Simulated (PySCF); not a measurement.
C₄H₇NSi, SMILES C/C(C#N)=C/[SiH3]. Heavy atoms are numbered as in [CH3:1]/[C:2]([C:3]#[N:4])=[CH:5]/[SiH3:6]. Hydrogens are named by the atom that carries them.

Geometry: B3LYP-D3(BJ)/def2-SVP. A frequency run showed that this geometry is not a minimum. The structure was generated by enumeration; whether it is a known compound was not checked.

Calculation: ωB97X/def2-TZVP run with PySCF.

Atomic charges (e), one atom of each kind:

```csv
atom,IAO,Mulliken,meta-Löwdin
C1 (CH3),-0.41,-0.33,-0.33
C2,0.01,0.10,0.03
C3,0.13,-0.19,0.10
N4,-0.24,-0.06,-0.21
C5 (CH),-0.41,-0.25,-0.33
Si6 (SiH3),0.66,0.26,0.51
H on C1,0.16,0.15,0.13
H on C5,0.16,0.14,0.13
H on Si6,-0.13,-0.04,-0.10
```

Computed Mayer and Wiberg (Löwdin basis) orders of the bonds:
| bond | Mayer | Wiberg |
|---|---|---|
| C1–C2 | 0.96 | 1.21 |
| C2–C3 | 0.93 | 1.22 |
| C3–N4 | 3.00 | 3.28 |
| C2–C5 | 1.88 | 1.91 |
| C5–Si6 | 0.92 | 1.11 |
